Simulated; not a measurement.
`Cl[SiH2]B1CN1` + HCl → dichlorosilane + `B1CN1` at 600 K and 1 bar (cleavage of the Si–B bond).

Program: an electronic-structure code. Geometries: PBE0-D4/def2-TZVP. ΔE: electronic, gas phase. CBS: MP2 limit from def2 TZ/QZ plus the TZ coupled-cluster correction, frozen cores. This one scheme is used for every species. Each species was taken in one conformer, which may not be the lowest.

```tsv
species	CCSD(T)/CBS energy (Eh)	H − E (kJ/mol)	S (J/(mol·K))
`Cl[SiH2]B1CN1`	-869.43207	231.2	446.8
HCl	-460.38127	35.4	207.2
`Cl[SiH2]Cl`	-1209.93203	89.6	338.0
`B1CN1`	-119.91915	176.3	306.2
```

H − E and S are ideal-gas, rigid-rotor, harmonic terms from PBE0-D4/def2-TZVP, for one conformer and one mirror image of each species. 1 Eh = 2625.50 kJ/mol, R = 8.31446 J/(mol·K).

Q: By hand: ΔE, ΔH, ΔS and ΔG.

A: ΔE = (-1209.93203) + (-119.91915) − (-869.43207) − (-460.38127) = -0.03784 Eh = -99.3 kJ/mol. Δ(H − E) = 89.6 + 176.3 − 231.2 − 35.4 = -0.7, so ΔH = -100.0 kJ/mol. ΔS = 338.0 + 306.2 − 446.8 − 207.2 = -9.8 J/(mol·K). ΔG = -100.0 − 600 × (-9.8)/1000 = -94.1 kJ/mol.

Q: By hand: the equilibrium constant, and the temperature at which ΔG would vanish if ΔH and ΔS stayed fixed.

A: log₁₀ K = −ΔG/(RT ln 10) = 8.2. ΔG = 0 at ΔH/ΔS = 10204 K, far beyond where these terms or the molecules hold.

The number of gas molecules stays the same, so ΔS is small and ΔH decides. A doubt of 5 kJ/mol in ΔE shifts log₁₀ K by 0.4 here. Other conformers and mirror images would add mixing entropy, several J/(mol·K) or more a flexible species. Modes under 60 cm⁻¹, often nearly free rotors, make the harmonic entropy too high. These are equilibria of isolated gas molecules and say nothing of rates. Largest T1 diagnostic: 0.013 (customary marks: 0.02 for closed shells, 0.045 for open ones).

Wall-clock times of runs on species here (2 to 10 atoms): PBE0-D4/def2-TZVP relaxation (4 runs), 0.65 to 24 s each; PBE0-D4/def2-TZVP vibrational analysis (4 runs), 1.5 s to 2.3 min each. They ran on 2 to 4 threads of Arm Neoverse V1 or Intel Xeon Platinum 8581C (where recorded). Some hosts were shared, so the times are rough. The program was a development build.
